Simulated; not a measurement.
Neutral radon inside a hard spherical wall (all orbitals vanish at R), configuration held at [Rn] and not refilled when levels cross. Method: scalar-relativistic Kohn-Sham, r2SCAN, spin-polarised, spherical densities, finite nucleus; meta-GGA in the generalised Kohn-Sham scheme; Fermi nuclear charge, rms radius 5.6915 fm; computed with a radial shooting solver on a logarithmic mesh with Libxc functionals. Eigenvalues in eV for spin up, with the zero of energy where the potential of the charges vanishes at infinity; a dash marks a level that is unbound or too diffuse for the functional's potential to be trusted. A positive occupied level is held by the wall or, in an anion where self-interaction has pushed it up, behind a barrier. The pressure on the wall is -dE/dV.

| R (bohr) | E (hartree) | kinetic (hartree) | e(5p) | e(5d) | e(6s) | e(6p) | e(7s, empty) | e(6d, empty) | pressure (GPa) |
|---|---|---|---|---|---|---|---|---|---|
| free | -23550.2104 | 26987.400 | -130.68 | -47.350 | -22.522 | -8.047 | - | - | 0 |
| 20 | -23550.2104 | 26987.400 | -130.68 | -47.350 | -22.522 | -8.047 | - | - | < 0.0001 |
| 10 | -23550.2104 | 26987.401 | -130.67 | -47.346 | -22.518 | -8.043 | 0.483 | 2.658 | 0.00174 |
| 7 | -23550.2054 | 26987.448 | -130.46 | -47.131 | -22.335 | -7.869 | 2.506 | 4.298 | 0.369 |
| 6 | -23550.1871 | 26987.592 | -129.93 | -46.615 | -21.912 | -7.442 | 4.879 | 5.760 | 2.35 |
| 5 | -23550.0999 | 26988.162 | -128.32 | -45.050 | -20.664 | -6.074 | 10.612 | 9.003 | 16.3 |
| 4 | -23549.6634 | 26990.510 | -123.66 | -40.603 | -17.055 | -1.619 | 26.326 | 17.480 | 132 |
| 3 | -23547.1418 | 27001.738 | -110.34 | -28.211 | -4.682 | 14.995 | 76.920 | 44.754 | 1480 |
| 2.5 | -23542.1103 | 27022.102 | -94.797 | -13.736 | 14.298 | 40.335 | 144.32 | 81.999 | 6270 |
| 2 | -23525.6700 | 27083.464 | -62.829 | 18.325 | 67.381 | 108.11 | 300.41 | 170.59 | 34500 |
| 1.5 | -23459.0033 | 27300.962 | 16.462 | 109.23 | 252.74 | 326.11 | 732.44 | 421.66 | 274000 |

Run times: 11 timed runs behind this took 0.25 to 0.29 s of wall time each (median 0.27 s), on one thread (processor not recorded).
